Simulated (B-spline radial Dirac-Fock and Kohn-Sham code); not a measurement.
# Run log: Fm

ΔSCF core binding energies without Breit or QED terms, calculated with a B-spline atomic structure program.

Input (task.json):

```json
{"items": [{"Z": 100, "q": 0, "cfg": [[1, 0, 2], [2, 0, 2], [2, 1, 6], [3, 0, 2], [3, 1, 6], [3, 2, 10], [4, 0, 2], [4, 1, 6], [4, 2, 10], [4, 3, 14], [5, 0, 2], [5, 1, 6], [5, 2, 10], [5, 3, 12], [6, 0, 2], [6, 1, 6], [7, 0, 2]], "A": 257, "rrms": 5.8852, "do": "settings", "holes": ["K", "L3", "M5"],
  "settings": [{"rel": "dirac", "method": "hf", "nuc": "gauss", "radius_factor": 1.0, "rmax": 25.0, "h": 0.3, "order": 6, "points": 10, "c_factor": 1.0, "maxit": 60, "damp": 0.5, "ndamp": 3, "tol": 1e-08}]}]}
```

Command: `python xray2_run.py task.json out`

Ground-state iterations:

```
iter   energy (Ha)        error
   1   -34860.85813800  5.28e+00
   2   -34862.96974894  3.29e-01
   3   -34864.03999078  9.80e-02
   4   -34864.09292878  4.56e-02
   5   -34864.09467594  1.24e-02
   6   -34864.09523135  5.89e-03
   7   -34864.09589747  1.79e-03
   8   -34864.09595513  1.48e-04
   9   -34864.09595610  2.61e-05
  10   -34864.09595615  7.13e-06
  11   -34864.09595615  3.93e-07
```

The ground state converged in 11 iterations, with total energy -34864.09596 Ha, virial ratio 1.77754 and highest orbital energy -5.55 eV. ΔSCF binding energies: K (1s) 142919.2 eV, L3 (2p3/2) 20947.6 eV, M5 (3d5/2) 4506.1 eV.
